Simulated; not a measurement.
Reactions of C2H7FGeO2 (`C[O][GeH]([F])[O]C`).

Computed with an electronic-structure code on PBE0-D4/def2-TZVP structures; ΔE is electronic, products minus reactants. CCSD(T)/CBS adds triple-zeta CCSD(T) − MP2 to the extrapolated MP2 energy (def2 sets, frozen cores). This one scheme is used for every species. Functionals use def2-TZVPP. Triplets are unrestricted, without spin–orbit coupling. For Ge, Se outer-core shells are correlated without core-valence functions, which leaves a few kJ/mol of doubt a bond. Scalar relativity is left out up to krypton. One conformer a species, not always the lowest.

```json
{"reaction": "`C[O][GeH]([F])[O]C` → `C[O][Ge][O]C` + H–F", "HF/CBS(def2) (kJ/mol)": "138", "r2SCAN-D4 (kJ/mol)": "118", "CCSD(T)/CBS(def2) (kJ/mol)": "105"}
{"reaction": "`C[O][GeH]([F])[O]C` + H₂S → `C[O][GeH]([SH])[O]C` + H–F", "HF/CBS(def2) (kJ/mol)": "53", "r2SCAN-D4 (kJ/mol)": "25", "CCSD(T)/CBS(def2) (kJ/mol)": "18"}
{"reaction": "`C[O][GeH]([F])[O]C` + `CN[Si](F)(F)F` → `C[NH][GeH]([F])[O]C` + `CO[Si](F)(F)F`", "HF/CBS(def2) (kJ/mol)": "-20", "r2SCAN-D4 (kJ/mol)": "-15", "CCSD(T)/CBS(def2) (kJ/mol)": "-19"}
{"reaction": "`C[O][GeH]([F])[O]C` + `C#C[SiH](F)Cl` → `C[O][GeH]([F])[F]` + `C#C[SiH](Cl)OC`", "HF/CBS(def2) (kJ/mol)": "0", "r2SCAN-D4 (kJ/mol)": "1", "CCSD(T)/CBS(def2) (kJ/mol)": "4"}
{"reaction": "`C[O][GeH]([F])[O]C` + `[OH][Zn][SeH]` → `C[O][GeH]([F])[SeH]` + `C[O][Zn][OH]`", "HF/CBS(def2) (kJ/mol)": "94", "r2SCAN-D4 (kJ/mol)": "67", "CCSD(T)/CBS(def2) (kJ/mol)": "75"}
{"reaction": "`C[O][GeH]([F])[O]C` → `[CH2]` (triplet) + `C[O][GeH]([OH])[F]`", "HF/CBS(def2) (kJ/mol)": "241", "r2SCAN-D4 (kJ/mol)": "356", "CCSD(T)/CBS(def2) (kJ/mol)": "377"}
{"reaction": "`C[O][GeH]([F])[O]C` + CH₃SH → `C[O][GeH]([F])[S]C` + CH₃OH", "HF/CBS(def2) (kJ/mol)": "10", "r2SCAN-D4 (kJ/mol)": "-10", "CCSD(T)/CBS(def2) (kJ/mol)": "-8"}
{"reaction": "`C[O][GeH]([F])[O]C` + `C#N` → `C[O][GeH]([F])[C]#N` + CH₃OH", "HF/CBS(def2) (kJ/mol)": "39", "r2SCAN-D4 (kJ/mol)": "38", "CCSD(T)/CBS(def2) (kJ/mol)": "38"}
{"reaction": "`C[O][GeH]([F])[O]C` + `CSS` → `CSSC` + `C[O][GeH]([OH])[F]`", "HF/CBS(def2) (kJ/mol)": "-46", "r2SCAN-D4 (kJ/mol)": "-61", "CCSD(T)/CBS(def2) (kJ/mol)": "-62"}
{"reaction": "`C[O][GeH]([F])[O]C` + HCl → `C[O][GeH]([Cl])[O]C` + H–F", "HF/CBS(def2) (kJ/mol)": "6", "r2SCAN-D4 (kJ/mol)": "-7", "CCSD(T)/CBS(def2) (kJ/mol)": "-12"}
```

Largest T1 diagnostic: 0.017, for `C[O][Zn][OH]`.

Wall times of runs on species here (2 to 14 atoms): PBE0-D4/def2-TZVPP single point (25 runs), 0.15 to 14 s each on 2 to 4 threads, plus one NVIDIA H100 GPU for 6 of the runs; r2SCAN-D4/def2-TZVPP single point (25 runs), 0.45 to 17 s each on 2 to 4 threads, plus one NVIDIA H100 GPU for 6 of the runs; PBE0-D4/def2-TZVP relaxation (25 runs), 0.6 s to 1.9 min each on 2 to 4 threads, plus one NVIDIA H100 GPU for 8 of the runs; PBE0-D4/def2-TZVP vibrational analysis (18 runs), 1.2 s to 9.3 min each on 2 to 4 threads. They ran on various AMD EPYC, Arm Neoverse and Intel Xeon processors (where recorded). Some hosts and some GPUs were shared, and the program was a development build.
